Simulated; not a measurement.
Q: Successive ionisation energies (eV) of one element, from differences of total energies of ions in their ground configurations, starting at charge 0: 4.705, 9.006, 33.221, 43.017, 52.993, 66.790, 77.888, 89.012, 114.90, 128.86, 210.99, 233.32, 256.06, 279.15, 302.56, 333.41, 358.23, 383.37, 408.79, 434.46, 546.09, 573.53. Calculated with a radial shooting solver on a logarithmic mesh with Libxc functionals: non-relativistic Kohn-Sham, TPSS, spin-polarised, spherical densities, point nucleus; open shells are filled with parallel spins first (spin-orbit coupling, left out, can overturn this in heavy ions); meta-GGA in the generalised Kohn-Sham scheme; relativity is left out, which matters for an element this heavy. Which element is it?

A: Radium (Z = 88). The first species listed is Ra in [Rn] 7s2, the last Ra21+ in [Kr] 4d10 4f14 5s2 5p5.

Timing: 23 timed runs behind this took 0.2 to 0.28 s of wall time each (median 0.23 s), on one thread (processor not recorded).
